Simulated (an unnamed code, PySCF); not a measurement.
Ga(H)2(Me)(NH3) (CH8GaN), SMILES N.[CH3][GaH2] (of its parts, which are bonded in the computed structure), neutral, multiplicity 1.

The structure is a stationary point at B3LYP-D3(BJ)/def2-SVP. The structure was generated by enumeration; whether it is a known compound was not checked.

Vertical ionisation energy (IE) and electron affinity (EA) in eV. Rows of orbital energies are one-electron estimates. Where ΔSCF, EOM or ADC give a negative EA the extra electron is unbound and the value depends on the basis.

```csv
level,IE,EA
"−ε(HOMO), −ε(LUMO), B3LYP/def2-TZVPD (PySCF)",6.90,0.88
"−ε(HOMO), −ε(LUMO), PBE/def2-TZVPD (PySCF)",5.91,1.28
"ΔSCF, CAM-B3LYP/def2-SVPD (unnamed code), final states of multiplicity 2 and 2",9.39,-0.94
"ΔSCF, PBE/def2-SVPD (unnamed code), final states of multiplicity 2 and 2",9.06,-0.72
```

Task: What vertical singlet–triplet gap does ΔSCF give with CAM-B3LYP/def2-SVPD (unnamed code) and with PBE/def2-SVPD (unnamed code)? (Estimate from the structure and the level; the computed values follow.)

Result: 6.25 and 5.59 eV (triplet above singlet where positive).
